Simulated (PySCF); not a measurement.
NICS in isomers of C7H4FNO.

NICS is the negative of the GIAO shielding at a point without a nucleus: at the ring centre (0) and 1 Å above and below it (1); zz is the component along the ring normal. Level: GIAO PBE0/pcSseg-1 (PySCF, non-relativistic, gas phase) on the GFN2-xTB geometries, one conformer each. Atom numbers follow the mapped SMILES.

Question: Order these rings by mean NICS(1)zz, lowest (most negative) first (ppm).
A. ring C6–O7–C8–C9–C10 in `[F:1][c:2]1[cH:3][n:4][cH:5][c:6]2[o:7][cH:8][cH:9][c:10]12`
B. ring C6–C7–N8–O9–C10 in `[F:1][c:2]1[cH:3][cH:4][cH:5][c:6]2[cH:7][n:8][o:9][c:10]12`
C. ring C3–C4–C5–N6–C8–C9 in `[CH:1]#[C:2][c:3]1[cH:4][cH:5][n+:6]([O-:7])[cH:8][c:9]1[F:10]`

Answer: B (-26.3), A (-24.9), C (-18.9).

```csv
SMILES,ring,NICS(0),NICS(1),NICS(1)zz,HOMA,rms pucker (Å),ring atoms with four or more neighbours
Fc1cccc2cnoc12,5-membered ring with N and O; formal bonds all aromatic,-11.4,-10.9,-26.3,0.52,0.00,0
Fc1cncc2occc12,5-membered ring with O; formal bonds all aromatic,-11.6,-10.3,-24.9,0.38,0.00,0
C#Cc1cc[n+]([O-])cc1F,6-membered ring with N; formal bonds all aromatic,-8.0,-8.4,-18.9,0.95,0.00,0
```

NICS(0) gives another order. The isotropic NICS(1) gives the same order. HOMA uses Krygowski's 1993 parameters. NICS(1) and NICS(1)zz are means over the two faces.

Cost: 3 timed runs behind this (PBE0/pcSseg-1 NMR shielding; inputs of 14 atoms) took 27 to 46 s of wall time each, on one thread of various Arm Neoverse and Intel Xeon processors. The hosts were shared with other jobs.
